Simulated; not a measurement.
# Which is lower?

The two ends of one reaction step of CH5NOSi, singlet (PBE0-D4/def2-TZVP).

A:

```xyz
9
angstrom
H -0.7858 -2.2139 -0.7409
O -0.1291 -1.7453 -0.2013
C -0.3909 -0.4306 -0.3300
Si 0.8062 0.6588 0.6673
N -1.3537 -0.0563 -1.0600
H 0.3994 2.0663 0.4306
H 0.7045 0.3284 2.1098
H 2.1964 0.4384 0.1990
H -1.4470 0.9543 -1.0745
```

B:

H1  (-1.690, -1.170, -1.384)
O2  (0.222, -1.896, 0.067)
C3  (-0.124, -0.749, -0.139)
Si4  (0.859, 0.671, 0.708)
N5  (-1.170, -0.430, -0.937)
H6  (0.310, 2.011, 0.354)
H7  (0.768, 0.467, 2.172)
H8  (2.266, 0.574, 0.255)
H9  (-1.442, 0.523, -1.096)
(Å)

Computed with an electronic-structure code (basis: def2-TZVPP); correlated methods freeze the cores. B3LYP uses VWN-RPA correlation.

(1) Which structure is lower at CCSD(T), and by how much? (An estimate is asked for; the value comes from the calculation.)

T1 diagnostic: at most 0.017.

Results:

(1) By the calculation: B, by 37.0 kJ/mol (electronic energy, against the other). By their contacts, A is CH₅NOSi ([NH][C]([OH])[SiH3]) and B is CH₅NOSi ([NH2][C]([O])[SiH3]).

All methods give the same order:

```csv
method,E(B) − E(A) (kJ/mol)
SPW92,-48.6
PBE-D4,-49.2
BLYP-D4,-48.6
r2SCAN-D4,-48.1
B97M-V,-45.9
PBE0-D4,-47.2
B3LYP-D4,-47.3
r2SCAN0-D4,-46.4
BHLYP-D4,-45.6
CAM-B3LYP-D4,-46.4
wB97X-V,-45.3
wB97M-V,-42.1
B2PLYP,-45.3
PBE-QIDH,-44.6
RPA on PBE,-36.4
HF,-44.5
MP2,-40.5
CCSD,-37.1
CCSD(T),-37.0
```

Labels in which every atom is bracketed show which atoms are joined, not bond orders.

For scale, one of the runs: CCSD(T)/def2-TZVPP, 205 basis functions, launched by `dft run in.yaml --threads 4 --pin off --events-out ev --progress --plain --max-ram 9574MiB`. Time: 29 s of wall clock on 4 CPU threads of an Intel Xeon Platinum 8175M; the host was shared. Peak host memory: 2.7 GiB.
